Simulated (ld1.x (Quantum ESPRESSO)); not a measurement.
uranium (U): PAW pseudisation with LDA (PZ), scalar-relativistic reference atom.

```json
{
 "Element": "uranium",
 "Generator": "ld1.x (Quantum ESPRESSO) 7.5",
 "Type": "PAW",
 "Functional": "LDA (PZ)",
 "Relativity": "scalar-relativistic",
 "Frozen core": "[Xe] 4f14 5d10",
 "Valence charge": "14",
 "Reference configuration": "5f3 6s2 6p6 6d1 7s1.75 7p0.25",
 "Partial waves": "6s (bound): rcut 2.05, rcutus 2.20 bohr; 7s (bound): rcut 2.05, rcutus 2.20 bohr; 6p (bound): rcut 2.35, rcutus 2.60 bohr; 7p (bound): rcut 2.35, rcutus 2.60 bohr; 6d (bound): rcut 2.50, rcutus 3.40 bohr; 6d channel at 3.7 Ry: rcut 2.50, rcutus 3.40 bohr; 5f (bound): rcut 1.25, rcutus 1.40 bohr; 5f channel at 1.65 Ry: rcut 1.25, rcutus 1.40 bohr",
 "Local potential": "all-electron potential smoothed inside 3.35 bohr (lloc = -1)",
 "Core correction": "a·sin(br)/r model core inside 0.85 bohr",
 "Augmentation charge": "PSQ, inside the norm-conserving radii"
}
```

All-electron outer shells of the reference configuration (LDA (PZ), scalar-relativistic, ld1.x):

| shell | level (eV) | outermost node (bohr) | outermost maximum (bohr) |
| --- | --- | --- | --- |
| 5p | -207.53 | 0.41 | 0.71 |
| 5d | -99.36 | 0.43 | 0.80 |
| 6s | -48.45 | 0.78 | 1.35 |
| 6p | -23.73 | 0.89 | 1.61 |
| 7s | -4.64 | 1.75 | 3.42 |
| 5f | -3.84 | 0.44 | 1.07 |
| 6d | -2.76 | 1.07 | 2.41 |
| 7p | -1.42 | 2.21 | 4.91 |

Does the generator finish with these settings?

Yes, a potential is produced and its reference levels are reproduced.

Estimate the cutoffs (Ry, on a coarse ladder) from which the occupation-weighted sum of valence levels, in a spherical-Bessel basis at the reference potential, stays within 10 and 1 mRy of its value at 400 Ry.

70 Ry and 110 Ry.

Does the potential have ghost states?

No extra level below or beside the all-electron valence levels (s, p, d, f tested).

Is the overlap operator S = 1 + Σ q|β⟩⟨β| positive definite (Bessel basis up to 400 Ry)?

Yes: its lowest eigenvalue is 0.15 (p channel).

Which valence shell sets the plane-wave cutoff?

5f: its level needs 100 Ry to come within 1 mRy, against 15 Ry for 7s.

Its largest configuration-test error is +139 meV (5f2 6s2 6p6 6d2 7s1 7p0). Test run stopped at test 8 of 9 (negative rho).

Cost: the run behind this took 4.7 s on one thread (processor not recorded).
